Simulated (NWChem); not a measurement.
```
                 SMILES   formula  geometry optimised at
-  --------------------  --------  ---------------------
A   O=[C]([SiH3])[GeH3]  CH6GeOSi          PBE0/def2-SVP
B    C=C1[SiH2]O[SiH2]1  C2H6OSi2          PBE0/def2-SVP
C  [GeH]([OH])([F])[OH]   GeH3O2F          PBE0/def2-SVP
D         [SH][Mg][NH2]    MgNH3S    PBE-D3(BJ)/def2-SVP
```

Problem. Rank by dipole moment, lowest first, as NWChem gives it at B97-D/6-31G*. Flexible species stand in one conformer each, which need not be the lowest.

Solution. C (1.13 D), A (1.61 D), B (2.03 D), D (2.41 D)
